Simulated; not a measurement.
Reactions of C2H3ClFIn (`C=[CH][In]([F])[Cl]`).

Program: an electronic-structure code. Geometries: PBE0-D4/def2-TZVP. ΔE: electronic, gas phase. CBS: MP2 limit from def2 TZ/QZ plus the TZ coupled-cluster correction, frozen cores. This one scheme is used for every species. Functionals use def2-TZVPP. def2 core potentials past Kr. For In, Se outer-core shells are correlated without core-valence functions, which leaves a few kJ/mol of doubt a bond. Scalar relativity is left out up to krypton. Each species was taken in one conformer, which may not be the lowest.

```
                                                                          reaction  CCSD(T)/CBS(def2) (kcal/mol)
                          `C=[CH][In]([F])[Cl]` + H–F → `[F][In]([F])[Cl]` + `C=C`                          -8.4
                         `C=[CH][In]([F])[Cl]` + HCl → `[F][In]([Cl])[Cl]` + `C=C`                             ?
`C=[CH][In]([F])[Cl]` + `[SiH3]N[SiH3]` → `[F][In]([Cl])[N]([SiH3])[SiH3]` + `C=C`                          -7.4
                              `C=[CH][In]([F])[Cl]` + H₂ → `C=[CH][InH][Cl]` + H–F                           9.2
                       `C=[CH][In]([F])[Cl]` + CH₃OH → `C[O][In]([F])[Cl]` + `C=C`                          -3.6
                        `C=[CH][In]([F])[Cl]` + HCl → `C=[CH][In]([Cl])[Cl]` + H–F                         -14.3
                  `C=[CH][In]([F])[Cl]` + `OC[SeH]` → `C=C[Se]CO` + `[F][InH][Cl]`                             ?
                               `C=[CH][In]([F])[Cl]` + H₂ → `C=[CH][InH][F]` + HCl                          23.0
                            `C=[CH][In]([F])[Cl]` + HCl → `C=CCl` + `[F][InH][Cl]`                          11.9
                          `C=[CH][In]([F])[Cl]` + H–F → `C=[CH][In]([F])[F]` + HCl                             ?
```

**Question.** Fill in the missing values. (An estimate is asked.)

**Answer.** The calculation gave: `C=[CH][In]([F])[Cl]` + HCl → `[F][In]([Cl])[Cl]` + `C=C`: -24.1 kcal/mol; `C=[CH][In]([F])[Cl]` + `OC[SeH]` → `C=C[Se]CO` + `[F][InH][Cl]`: +5.4 kcal/mol; `C=[CH][In]([F])[Cl]` + H–F → `C=[CH][In]([F])[F]` + HCl: +14.5 kcal/mol.

Largest T1 diagnostic: 0.016, for `C[O][In]([F])[Cl]`.

Wall-clock times of runs on species here (2 to 12 atoms): PBE0-D4/def2-TZVPP single point (19 runs), 0.05 to 9.5 s each on 2 to 4 threads, plus one NVIDIA H100 GPU for one of the runs; PBE0-D4/def2-TZVP vibrational analysis (17 runs), 0.15 s to 8.1 min each on 2 to 4 threads, plus one NVIDIA H100 GPU for one of the runs. They ran on various AMD EPYC, Arm Neoverse and Intel Xeon processors (where recorded). Some hosts and some GPUs were shared, and the program was a development build.
